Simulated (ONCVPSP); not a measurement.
# PBEsol ONCV dataset for Ni, scalar-relativistic all-electron reference.

The input file (ONCVPSP 4.0.1):

```
# ATOM AND REFERENCE CONFIGURATION
# atsym  z   nc   nv     iexc    psfile
  Ni 28.00    5    2  -116133      upf
#
#   n    l    f
    1    0    2.00
    2    0    2.00
    2    1    6.00
    3    0    2.00
    3    1    6.00
    3    2    9.00
    4    0    1.00
#
# PSEUDOPOTENTIAL AND OPTIMIZATION
# lmax
    2
#
#   l,   rc,      ep,       ncon, nbas, qcut
    0    2.20    0.00    4    8    3.30
    1    1.45    0.12    4    8    5.00
    2    1.45    0.00    5    9    9.20
#
# LOCAL POTENTIAL
# lloc, lpopt,  rc(5),   dvloc0
    1    5    1.45    0.00
#
# VANDERBILT-KLEINMAN-BYLANDER PROJECTORs
# l, nproj, debl
    0    2    1.00
    1    0    2.40
    2    1    3.90
#
# MODEL CORE CHARGE
# icmod, fcfact, rcfact
    0    0.00    0.00
#
# LOG DERIVATIVE ANALYSIS
# epsh1, epsh2, depsh
   -2.00    5.00    0.02
#
# OUTPUT GRID
# rlmax, drl
    6.00    0.01
#
# TEST CONFIGURATIONS
# ncnf
    4
# nvcnf
#   n    l    f
    2
    3    2    8.00
    4    0    2.00
#
    2
    3    2    8.00
    4    0    1.00
#
    2
    3    2    8.00
    4    0    0.00
#
    2
    3    2    8.00
    4    0    1.50
#
```

Command:

```bash
oncvpsp.x < Ni.dat > Ni.out
```

The program printed (shortened: citation, most of the input echo, consistency checks and plot data are left out):

```
[... start of the log left out ...]

    Energy error per electron        Cutoff
         Ha          eV             Ha
         0.01000     0.27211        2.68
         0.00100     0.02721        4.58
         0.00010     0.00272       10.23
         0.00001     0.00027       32.57

Calculating optimized projector #   2

 for l=   0

    Fraction of norm inside rc  0.251512
    Optimizing pswf for qcut=   3.30 a_B^-1,  ecut=   5.45 Ha
    Residual kinetic energy error=  9.58D-04 Ha

    Energy error per electron        Cutoff
         Ha          eV             Ha
         0.01000     0.27211        4.05
         0.00100     0.02721        5.53
         0.00010     0.00272       16.64
         0.00001     0.00027       45.25

   Wellstate for l =  1  n =  4
     eigenvalue =   0.1200
     asymptotic potential =   0.6200
     half-point radius =  4.5809

Calculating optimized projector #   1

 for l=   1

    Fraction of norm inside rc  0.044092
    Optimizing pswf for qcut=   4.99 a_B^-1,  ecut=  12.45 Ha

optimize: ERROR ps0norm > uunorm, code will stop
```

The run stopped because the continuity conditions at rc already need more norm inside rc than the all-electron wave has, so norm conservation cannot be met.

The run took about 0.69 s on one core of a shared server CPU.
